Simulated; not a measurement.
Pu69+, 25 electrons, occupied as [Ar] 3d7 (the NIST ground configuration). All-electron calculation, scalar-relativistic Kohn-Sham, PBEsol, spin-polarised, spherical densities, finite nucleus; open shells are filled with parallel spins first (spin-orbit coupling, left out, can overturn this in heavy ions); Fermi nuclear charge, rms radius 5.8948 fm. Program: a radial shooting solver on a logarithmic mesh with Libxc functionals.

Normalised radial functions P(r) = r R(r), r in bohr:

| r | 3p down | 3d up | 3d down |
|---|---|---|---|
| 0.001021 | 0.0246 | 0.0001 | 0.0001 |
| 0.001267 | 0.0347 | 0.0002 | 0.0002 |
| 0.00156 | 0.0483 | 0.0004 | 0.0004 |
| 0.001936 | 0.0679 | 0.0007 | 0.0007 |
| 0.002403 | 0.0953 | 0.0013 | 0.0013 |
| 0.002982 | 0.1333 | 0.0022 | 0.0022 |
| 0.003701 | 0.1857 | 0.0039 | 0.0039 |
| 0.004593 | 0.2573 | 0.0069 | 0.0068 |
| 0.005701 | 0.3535 | 0.0120 | 0.0120 |
| 0.007075 | 0.4805 | 0.0210 | 0.0210 |
| 0.008781 | 0.6436 | 0.0365 | 0.0365 |
| 0.01081 | 0.8374 | 0.0617 | 0.0616 |
| 0.01342 | 1.0735 | 0.1050 | 0.1049 |
| 0.01665 | 1.3305 | 0.1759 | 0.1758 |
| 0.02067 | 1.5757 | 0.2889 | 0.2887 |
| 0.02565 | 1.7525 | 0.4626 | 0.4623 |
| 0.03184 | 1.7783 | 0.7173 | 0.7167 |
| 0.03951 | 1.5562 | 1.0688 | 1.0678 |
| 0.04904 | 1.0048 | 1.5160 | 1.5144 |
| 0.06086 | 0.1108 | 2.0244 | 2.0218 |
| 0.07494 | -0.9694 | 2.4940 | 2.4905 |
| 0.093 | -2.0665 | 2.8354 | 2.8316 |
| 0.1154 | -2.7968 | 2.8879 | 2.8854 |
| 0.1433 | -2.8929 | 2.5709 | 2.5712 |
| 0.1778 | -2.3537 | 1.9402 | 1.9432 |
| 0.2207 | -1.4846 | 1.1939 | 1.1982 |
| 0.2739 | -0.6994 | 0.5706 | 0.5743 |
| 0.3399 | -0.2326 | 0.1993 | 0.2012 |
| 0.4218 | -0.0506 | 0.0470 | 0.0477 |

3p down: eigenvalue -9225.9 eV, 1 radial node at r = 0.0623 bohr, <r> = 0.142 bohr, 90 % of the charge inside 0.211 bohr. 3d up: eigenvalue -8381.9 eV, 0 radial nodes, <r> = 0.128 bohr, 90 % of the charge inside 0.196 bohr. 3d down: eigenvalue -8356.3 eV, 0 radial nodes, <r> = 0.128 bohr, 90 % of the charge inside 0.196 bohr.

Cost: the calculation behind this needed 0.13 s of wall time on one thread (processor not recorded).
